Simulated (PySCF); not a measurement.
**Bond curve of SiAt**

Set-up: Si cc-pV(D+d)Z, At cc-pVDZ-PP with ECP60; scalar-relativistic core potentials (PySCF 2.14). Energies in eV from Si + At in their ground configurations at the same level. State: ²Π (doublet), unpaired electrons π ↑.

```csv
R (Å),UHF,UHF-SCS-MP2
2.202,-0.469,-1.364
2.304,-1.088,-1.971
2.406,-1.438,-2.307
2.483,-1.573,-2.432
2.560,-1.627,-2.476
2.637,-1.621,-2.459
2.739,-1.543,-2.369
2.867,-1.371,-2.184
3.021,-1.103,-1.898
3.226,-0.737,-1.340
```

Question: Put a parabola through the three lowest points of the UHF curve and estimate Re, k and ωe (reduced mass 24.69 u; 1 eV/Å² = 0.16022 mdyn/Å; ωe = 1302.8·√(k/μ) cm⁻¹).

Answer: Through R = 2.483, 2.56, 2.637 Å the second-order coefficient is 5.06 eV/Å², so Re ≈ 2.591 Å, k ≈ 1.62 mdyn/Å and ωe ≈ 334 cm⁻¹. A polynomial fit of higher order to the unrounded UHF energies gives Re = 2.588 Å, k = 1.48 mdyn/Å, ωe = 319 cm⁻¹; anharmonicity and rounding make the difference.

The higher-order fit for each curve: UHF: Re = 2.588 Å, ωe = 319 cm⁻¹, De = 1.63 eV; UHF-SCS-MP2: Re = 2.574 Å, ωe = 326 cm⁻¹, De = 2.48 eV.

Correlated steps freeze 9 core orbitals. Correlated levels converge slowly with the basis: in double zeta they bind strong bonds too weakly, by up to about 1 eV, and carry superposition errors of some tenths. ⟨S²⟩ of the unrestricted solution departs from its pure value on part of the curve, where spin states mix. These are scalar-relativistic numbers at best; spin–orbit coupling would shift them, the dissociation energy most. The state was picked by a PBE0 search and need not be the measured ground state.
